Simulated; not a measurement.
Task: These are the eigenvalues of the occupied orbitals of an atom or ion with whole-number occupations (hartree). Method: Dirac Kohn-Sham, PBE, spin-unpolarised, spherical densities, finite nucleus; Fermi nuclear charge, rms radius of each element as measured or else 0.836 A^(1/3) + 0.57 fm; computed with a radial shooting solver on a logarithmic mesh with Libxc functionals.

orbital  eigenvalue
1s1/2     -3516.183
2s1/2     -637.1626
2p1/2     -613.0802
2p3/2     -517.5431
3s1/2     -155.6849
3p1/2     -144.7002
3p3/2     -123.1638
3d3/2     -105.1605
3d5/2     -100.6312
4s1/2     -36.91125
4p1/2     -32.07669
4p3/2     -26.69867
4d3/2     -18.83315
4d5/2     -17.83010
4f5/2      -7.58164
4f7/2      -7.34299
5s1/2      -7.15021
5p1/2      -5.42141
5p3/2      -4.32633
5d3/2      -1.86311
5d5/2      -1.71898
6s1/2      -1.01802
6p1/2      -0.62182
6p3/2      -0.49843

Which element is it, and in what charge state? The configuration may be excited. Open shells, if any, are shared by 2j + 1.

Result: Z = 85, astatine, charge +1: At+ in [Hg] 6p4. The list shows which subshells hold electrons but not how many an open one holds; the 1s level, -3516.2 hartree, gives Z - s = 83.9 by -(Z - s)^2/2, which with screening and relativity narrows Z to a few neighbours, and the depths of the outer levels then fix element, charge and occupations together.

The calculation behind this took 0.22 s (wall time) on one thread of Arm Neoverse N1. The host was shared with other jobs, which can slow a run.
